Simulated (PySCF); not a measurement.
# Identify the compound

Molecular formula: C7H10OSi. Simulated spectra:

1H NMR (600 MHz, computed): δ 7.45 (m, 1H), 6.46 (m, 1H), 6.08 (m, 1H), 4.98 (m, 1H), 4.94 (m, 1H), 3.24 (m, 1H), 2.71 (m, 1H), 2.68 (m, 1H), 1.50 (m, 1H), 1.37 (m, 1H).

13C{1H} NMR (computed): δ 163.8, 145.3, 117.3, 109.5, 30.2, 29.8, 6.2.

- GFN2-xTB structure
- shieldings: GIAO PBE0/pcSseg-1
- run in PySCF
- one computed conformer, gas phase, relativity neglected

Chemical shifts δ = σref − σ; 1H (31.72 ppm) and 13C (186.93 ppm) vs TMS, all at this level.

**Question.** Which candidate is it?
A. C=CCC1=CC(=O)[SiH2]C1
B. c1coc([C@@H]2CC[SiH2]2)c1
C. C=C[C@H](C)C1=C[SiH2]C1=O
D. C=C(C)c1coc([SiH3])c1
E. O=CC1=C[SiH2][C@H]2C[C@@H]1C2

**Answer.** B. 

The formula gives 4 degrees of unsaturation (2 rings in the answer). 7 carbon signals for 7 carbons: no two carbons are equivalent. Carbon types of the structure: 1 × C, 4 × CH, 2 × CH2, leaving 2 H on heteroatoms. δC 163.8: substituted aromatic carbon next to the ring oxygen. δC 145.3: aromatic CH next to the ring oxygen. δC 117.3, 109.5: aromatic CH. δC 30.2: sp3 CH2 in a ring; saturated and bonded to C and H only. δH 7.45: hydrogen on an aromatic CH next to the ring oxygen; aromatic region.

The others: O=CC1=C[SiH2][C@H]2C[C@@H]1C2 would give 6 carbon signals, not 7; C=C(C)c1coc([SiH3])c1 would give 6 signals for carbon-bound and other non-exchanging H, not 10; C=CCC1=CC(=O)[SiH2]C1 would give 7 signals for carbon-bound and other non-exchanging H, not 10; C=C[C@H](C)C1=C[SiH2]C1=O would give 8 signals for carbon-bound and other non-exchanging H, not 10.

Shifts are as computed. Against solution values, carbons near 30 ppm lie about +3 ppm off and those near 130 ppm about +5 ppm. Of 1211 compounds with measured shifts, 218 miss one by over three times the rms of a fit or turn the order of signals round; such compounds aren't used in these exercises. Multiplicities follow the n + 1 count of equivalent neighbours, as no J values were calculated; m marks all less simple cases, F and P coupling included.

Timing: 5 timed runs behind this (PBE0/pcSseg-1 NMR shielding; inputs of 19 atoms) needed 35 to 91 s of wall time each (median 68 s), on one thread of Arm Neoverse N1 or Intel Xeon 6975P-C. The hosts were shared, so the times are rough.
